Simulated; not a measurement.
Reactions of C3H6GaN, SMILES `[CH3][Ga]([CH3])[C]#N`.

Gas-phase electronic energies from the program, PBE0-D4/def2-TZVP geometries. CCSD(T)/CBS is the MP2 limit (def2-TZVPP, def2-QZVPP) plus CCSD(T) − MP2 in def2-TZVPP, frozen cores. This one scheme is used for every species, atoms too. DFT in def2-TZVPP. No spin–orbit coupling; open shells (•) take unrestricted orbitals. Spin–orbit coupling would lower the free atoms: a little for C; clearly for Ga. For Ga, Ge, Se outer-core shells are correlated without core-valence functions, so the limit isn't a true one: a few kJ/mol of doubt a bond, and 10 to 20 or more in all where bonds break to atoms. Scalar relativity is left out up to krypton. One conformer a species, not always the lowest.

```json
{"reaction": "`[CH3][Ga]([CH3])[C]#N` + `OCF` → `N#COCF` + `[CH3][GaH][CH3]`", "PBE0-D4 (kJ/mol)": "151", "HF/CBS(def2) (kJ/mol)": "165", "MP2/CBS(def2) (kJ/mol)": "177"}
{"reaction": "`[CH3][Ga]([CH3])[C]#N` + H₂Se → `[CH3][Ga]([CH3])[SeH]` + `C#N`", "PBE0-D4 (kJ/mol)": "-60", "HF/CBS(def2) (kJ/mol)": "-48", "MP2/CBS(def2) (kJ/mol)": "-63"}
{"reaction": "`[CH3][Ga]([CH3])[C]#N` + `O[SiH3]` → `[CH3][Ga]([CH3])[O][SiH3]` + `C#N`", "PBE0-D4 (kJ/mol)": "-27", "HF/CBS(def2) (kJ/mol)": "-28", "MP2/CBS(def2) (kJ/mol)": "-32"}
{"reaction": "`[CH3][Ga]([CH3])[C]#N` + H₂ → `[CH3][GaH][CH3]` + `C#N`", "PBE0-D4 (kJ/mol)": "46", "HF/CBS(def2) (kJ/mol)": "38", "MP2/CBS(def2) (kJ/mol)": "57"}
{"reaction": "`[CH3][Ga]([CH3])[C]#N` + HCl → `[CH3][Ga]([Cl])[C]#N` + CH₄", "PBE0-D4 (kJ/mol)": "-133", "HF/CBS(def2) (kJ/mol)": "-151", "MP2/CBS(def2) (kJ/mol)": "-131"}
{"reaction": "`[CH3][Ga]([CH3])[C]#N` → 3 C• + Ga• + 6 H• + N•", "PBE0-D4 (kJ/mol)": "4271", "HF/CBS(def2) (kJ/mol)": "3085", "MP2/CBS(def2) (kJ/mol)": "4349"}
{"reaction": "`[CH3][Ga]([CH3])[C]#N` + H₂O → `[CH3][Ga]([CH3])[OH]` + `C#N`", "PBE0-D4 (kJ/mol)": "-6", "HF/CBS(def2) (kJ/mol)": "-4", "MP2/CBS(def2) (kJ/mol)": "-9"}
{"reaction": "`[CH3][Ga]([CH3])[C]#N` + `CN(C)N` → `CN(C)[NH][Ga]([CH3])[CH3]` + `C#N`", "PBE0-D4 (kJ/mol)": "13", "HF/CBS(def2) (kJ/mol)": "33", "MP2/CBS(def2) (kJ/mol)": "4"}
{"reaction": "`[CH3][Ga]([CH3])[C]#N` + `[CH3][GeH]([CH3])[CH3]` → `[CH3][Ge]([CH3])([CH3])[C]#N` + `[CH3][GaH][CH3]`", "PBE0-D4 (kJ/mol)": "21", "HF/CBS(def2) (kJ/mol)": "25", "MP2/CBS(def2) (kJ/mol)": "23"}
{"reaction": "`[CH3][Ga]([CH3])[C]#N` + H–F → `[CH3][Ga]([CH3])[F]` + `C#N`", "PBE0-D4 (kJ/mol)": "-44", "HF/CBS(def2) (kJ/mol)": "-54", "MP2/CBS(def2) (kJ/mol)": "-40"}
```

(1) Give the CCSD(T)/CBS values in the same order. (Best estimate.)

Largest T1 diagnostic: 0.014, for `C#N`.

Results:

(1) Computed: 172, -59, -32, 50, -129, 4267, -9, 6, 24, -42 kJ/mol.

Wall times of runs on species here (2 to 20 atoms): PBE0-D4/def2-TZVPP single point (21 runs), 0.05 to 12 s each on 2 to 4 threads, plus one NVIDIA H100 GPU for 2 of the runs; CCSD(T)/def2-TZVPP single point (21 runs), 0.1 s to 5.6 min each on 2 to 4 threads, plus one NVIDIA H100 GPU for 6 of the runs; PBE0-D4/def2-TZVP relaxation (21 runs), 0.15 s to 2 min each on 2 to 4 threads, plus one NVIDIA H100 GPU for 5 of the runs; PBE0-D4/def2-TZVP vibrational analysis (18 runs), 0.15 s to 6 min each on 2 to 4 threads, plus one NVIDIA H100 GPU for 3 of the runs. They ran on various AMD EPYC, Arm Neoverse and Intel Xeon processors (where recorded). Some hosts and some GPUs were shared with other jobs. The program was a development build.
